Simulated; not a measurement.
**Nudged elastic band run: ClH$_{7}$OSi$_{3}$**

input.yaml

```yaml
crystal:
  periodic: [false, false, false]
  atoms:
    - { symbol: O, position_ang: [-1.564358, 2.345942, 1.381075] }
    - { symbol: Si, position_ang: [-0.835452, 0.788129, 1.25709] }
    - { symbol: Si, position_ang: [0.182147, 0.373268, -0.732382] }
    - { symbol: Si, position_ang: [1.214377, -1.638581, -0.723777] }
    - { symbol: Cl, position_ang: [2.098689, -2.050208, -2.606582] }
    - { symbol: H, position_ang: [-2.324717, 2.320411, 0.694947] }
    - { symbol: H, position_ang: [0.138422, 0.753209, 2.324971] }
    - { symbol: H, position_ang: [-1.805801, -0.26526, 1.5064] }
    - { symbol: H, position_ang: [1.163992, 1.389926, -1.035788] }
    - { symbol: H, position_ang: [-0.783894, 0.381457, -1.808585] }
    - { symbol: H, position_ang: [0.304495, -2.736117, -0.467563] }
    - { symbol: H, position_ang: [2.289, -1.717278, 0.244093] }
basis:
  gaussian: { orbitals: STO-3G }
hamiltonian:
  xc: b3lyp
  dispersion: d4
neb:
  order_check: false
  images: 5
  f_tol: 0.05
  max_iterations: 60
  final_atoms:
    - { symbol: O, position_ang: [-1.27554183, 1.99750255, 1.30056153] }
    - { symbol: Si, position_ang: [-1.50833163, 0.02381571, 1.10798863] }
    - { symbol: Si, position_ang: [-0.12077777, 0.0491258, -0.75685175] }
    - { symbol: Si, position_ang: [1.35085616, -1.66487794, -0.81146036] }
    - { symbol: Cl, position_ang: [2.53003408, -1.6868174, -2.58655575] }
    - { symbol: H, position_ang: [-2.08089872, 2.46014036, 0.88159909] }
    - { symbol: H, position_ang: [-0.33019399, -0.10213976, 2.00826478] }
    - { symbol: H, position_ang: [-1.39677902, 2.24175815, 2.28241112] }
    - { symbol: H, position_ang: [0.6869905, 1.25092389, -0.86268376] }
    - { symbol: H, position_ang: [-0.82656816, -0.01193125, -2.02097383] }
    - { symbol: H, position_ang: [0.72867578, -2.97359742, -0.77487254] }
    - { symbol: H, position_ang: [2.3194346, -1.63900469, 0.26647184] }
  initial_path:
    images:
      - { positions_ang: [[-1.564358, 2.345942, 1.381075], [-0.835452, 0.788129, 1.25709], [0.182147, 0.373268, -0.732382], [1.214377, -1.638581, -0.723777], [2.098689, -2.050208, -2.606582], [-2.324717, 2.320411, 0.694947], [0.138422, 0.753209, 2.324971], [-1.805801, -0.26526, 1.5064], [1.163992, 1.389926, -1.035788], [-0.783894, 0.381457, -1.808585], [0.304495, -2.736117, -0.467563], [2.289, -1.717278, 0.244093]] }
      - { positions_ang: [[-1.57473016, 2.217626, 1.34146682], [-0.84457942, 0.70791036, 1.20440853], [0.18887859, 0.37679078, -0.80046337], [1.24709538, -1.6448799, -0.74121426], [2.150999, -2.075223, -2.5770438], [-2.41152132, 2.22526144, 0.79941748], [0.13496479, 0.63903047, 2.29162873], [-1.78144859, 0.12451272, 1.65521952], [1.18693223, 1.42484485, -1.04181825], [-0.77085563, 0.40368412, -1.88006737], [0.27665895, -2.73986827, -0.49737103], [2.2745062, -1.71479156, 0.27973599]] }
      - { positions_ang: [[-1.58510232, 2.08931, 1.30185864], [-0.85370685, 0.62769171, 1.15172707], [0.19561018, 0.38031355, -0.86854473], [1.27981376, -1.6511788, -0.75865153], [2.203309, -2.100238, -2.5475056], [-2.49832565, 2.13011189, 0.90388796], [0.13150758, 0.52485193, 2.25828646], [-1.75709618, 0.51428544, 1.80403904], [1.20987245, 1.4597637, -1.0478485], [-0.75781726, 0.42591123, -1.95154974], [0.24882289, -2.74361953, -0.52717907], [2.26001239, -1.71230513, 0.31537899]] }
      - { positions_ang: [[-1.59547448, 1.960994, 1.26225047], [-0.86283427, 0.54747307, 1.0990456], [0.20234177, 0.38383633, -0.9366261], [1.31253214, -1.6574777, -0.77608879], [2.255619, -2.12525299, -2.5179674], [-2.58512997, 2.03496233, 1.00835844], [0.12805037, 0.4106734, 2.22494419], [-1.73274377, 0.90405817, 1.95285856], [1.23281268, 1.49468255, -1.05387875], [-0.74477888, 0.44813835, -2.0230321], [0.22098684, -2.7473708, -0.5569871], [2.24551859, -1.70981869, 0.35102198]] }
      - { positions_ang: [[-1.48883027, 1.97316351, 1.27502082], [-1.07800006, 0.37292061, 1.10202661], [0.09463526, 0.27226615, -0.87670132], [1.32530681, -1.65994445, -0.78787931], [2.34709069, -1.97910779, -2.54083018], [-2.41705289, 2.17668834, 0.96610533], [-0.02469775, 0.23973568, 2.15271772], [-1.62075552, 1.34995816, 2.06270942], [1.05087196, 1.41342966, -0.99014709], [-0.77204198, 0.29478182, -2.02234601], [0.39021648, -2.82277967, -0.62961558], [2.27015726, -1.68621402, 0.3228386]] }
      - { positions_ang: [[-1.38218605, 1.98533303, 1.28779118], [-1.29316584, 0.19836816, 1.10500762], [-0.01307126, 0.16069598, -0.81677653], [1.33808148, -1.6624112, -0.79966984], [2.43856239, -1.8329626, -2.56369297], [-2.24897581, 2.31841435, 0.92385221], [-0.17744587, 0.06879796, 2.08049125], [-1.50876727, 1.79585816, 2.17256027], [0.86893123, 1.33217678, -0.92641543], [-0.79930507, 0.14142528, -2.02165992], [0.55944613, -2.89818855, -0.70224406], [2.29479593, -1.66260935, 0.29465522]] }
      - { positions_ang: [[-1.27554183, 1.99750255, 1.30056153], [-1.50833163, 0.02381571, 1.10798863], [-0.12077777, 0.0491258, -0.75685175], [1.35085616, -1.66487794, -0.81146036], [2.53003408, -1.6868174, -2.58655575], [-2.08089872, 2.46014036, 0.88159909], [-0.33019399, -0.10213976, 2.00826478], [-1.39677902, 2.24175815, 2.28241112], [0.6869905, 1.25092389, -0.86268376], [-0.82656816, -0.01193125, -2.02097383], [0.72867578, -2.97359742, -0.77487254], [2.3194346, -1.63900469, 0.26647184]] }
```

Launched with:

```bash
$ dft run input.yaml --threads 1 --pin off --max-ram 2048MiB --backend cpu --events-out ev --progress --plain --runs-dir out
```

Output, in part (warnings, iteration lines, the closing report on the highest movable image, with atoms numbered from 0):

```
NEB end point (image 0): max|allowed force component| = 3.178e-3 eV/Å (the criterion of neb.relax_end_points is 1.000e-2)
NEB end point (image 6): max|allowed force component| = 8.804e-3 eV/Å (the criterion of neb.relax_end_points is 1.000e-2)
NEB iter   1: max|band force component| = 1.383e1 eV/Å  barrier→ = 6.5538 eV  barrier← = 4.1293 eV  Δτ_max = 0.2000 Å  (151 SCF iters)
NEB iter   2: max|band force component| = 6.288e0 eV/Å  barrier→ = 4.3791 eV  barrier← = 1.9546 eV  Δτ_max = 0.1991 Å  (119 SCF iters)
NEB iter   3: max|band force component| = 2.611e0 eV/Å  barrier→ = 3.6306 eV  barrier← = 1.2061 eV  Δτ_max = 0.1965 Å  (123 SCF iters)
NEB iter   4: max|band force component| = 8.805e-1 eV/Å  barrier→ = 3.2064 eV  barrier← = 0.7819 eV  Δτ_max = 0.1694 Å  (121 SCF iters)
NEB iter   5: max|band force component| = 5.325e-1 eV/Å  barrier→ = 2.9637 eV  barrier← = 0.5392 eV  Δτ_max = 0.1384 Å  (120 SCF iters)
NEB iter   6: max|band force component| = 5.538e-1 eV/Å  barrier→ = 2.8211 eV  barrier← = 0.3965 eV  Δτ_max = 0.0706 Å  (120 SCF iters)
NEB iter   7: max|band force component| = 2.753e0 eV/Å  barrier→ = 2.7878 eV  barrier← = 0.3632 eV  CI = image 3  Δτ_max = 0.1395 Å  (119 SCF iters)
NEB iter   8: max|band force component| = 1.483e0 eV/Å  barrier→ = 3.3174 eV  barrier← = 0.8929 eV  CI = image 3  Δτ_max = 0.1530 Å  (127 SCF iters)
NEB iter   9: max|band force component| = 4.603e-1 eV/Å  barrier→ = 3.4140 eV  barrier← = 0.9894 eV  CI = image 3  Δτ_max = 0.1190 Å  (123 SCF iters)
NEB iter  10: max|band force component| = 2.733e-1 eV/Å  barrier→ = 3.3724 eV  barrier← = 0.9479 eV  CI = image 3  Δτ_max = 0.1168 Å  (122 SCF iters)
NEB iter  11: max|band force component| = 1.716e-1 eV/Å  barrier→ = 3.3570 eV  barrier← = 0.9325 eV  CI = image 3  Δτ_max = 0.0628 Å  (121 SCF iters)
NEB iter  12: max|band force component| = 1.039e-1 eV/Å  barrier→ = 3.3523 eV  barrier← = 0.9278 eV  CI = image 3  Δτ_max = 0.0757 Å  (118 SCF iters)
NEB iter  13: max|band force component| = 6.229e-2 eV/Å  barrier→ = 3.3517 eV  barrier← = 0.9272 eV  CI = image 3  Δτ_max = 0.0164 Å  (118 SCF iters)
NEB iter  14: max|band force component| = 2.160e-2 eV/Å  barrier→ = 3.3514 eV  barrier← = 0.9269 eV  CI = image 3  Δτ_max = 0.0000 Å  (219 SCF iters)
Total energy: -37877.20113024 eV, -1391.9614674473 hartree
Atom 0 at    -1.432555     2.179163     1.517431 Å, force     0.007777     0.005372     0.008586 eV/Å
Atom 1 at    -1.046523     0.308782     1.330392 Å, force    -0.020500    -0.001205    -0.010640 eV/Å
Atom 2 at     0.009659     0.157401    -0.691100 Å, force    -0.002882    -0.007573     0.003786 eV/Å
Atom 3 at     1.341651    -1.664565    -0.819522 Å, force    -0.001407     0.005893    -0.003983 eV/Å
Atom 4 at     2.360217    -1.745093    -2.680413 Å, force    -0.001107    -0.000832    -0.000117 eV/Å
Atom 5 at    -1.808709     2.442094     0.594557 Å, force    -0.003046    -0.003178    -0.002126 eV/Å
Atom 6 at     0.067007     0.266198     2.278146 Å, force    -0.002530     0.001873     0.002919 eV/Å
Atom 7 at    -2.281793     1.195135     1.776452 Å, force     0.017012    -0.002262    -0.003740 eV/Å
Atom 8 at     0.822641     1.328052    -0.954796 Å, force     0.003298     0.000311     0.003768 eV/Å
Atom 9 at    -0.937338     0.078513    -1.782047 Å, force    -0.000229     0.000084    -0.000621 eV/Å
Atom 10 at     0.604792    -2.908370    -0.727392 Å, force     0.002764    -0.004110     0.003364 eV/Å
Atom 11 at     2.377852    -1.692412     0.192190 Å, force     0.000850     0.005627    -0.001196 eV/Å
Dipole moment:    -0.654802     0.263335     0.454965 e Å
```

The run converged. Neighbouring images differ by up to 2.9 eV, so the band resolves the path poorly. A vibrational analysis at the climbing image gives one clearly imaginary mode, 1250i cm⁻¹: a first-order saddle point. The orbitals stay closed-shell, which can raise the energy where a bond breaks towards radicals; this wasn't checked here. Limits of this set-up: minimal basis.

Final band (atoms are numbered from 1 in the order of the input):

| image | path coordinate (Å) | energy (eV) | Si2–H8 (Å) | O1–H8 (Å) |
| --- | --- | --- | --- | --- |
| 0 | 0.00 | 0.00 | 1.45 | 2.63 |
| 1 | 0.92 | 0.01 | 1.45 | 2.63 |
| 2 | 1.84 | 0.50 | 1.44 | 2.30 |
| 3 | 2.76 | 3.35 | 1.58 | 1.33 |
| 4 | 3.71 | 2.49 | 2.44 | 1.02 |
| 5 | 4.67 | 2.43 | 2.51 | 1.02 |
| 6 | 5.62 | 2.42 | 2.51 | 1.02 |

The run took 4.3 min on 1 thread of Intel(R) Xeon(R) Processor @ 2.70GHz, with other jobs on the host, peak memory 0.15 GiB.
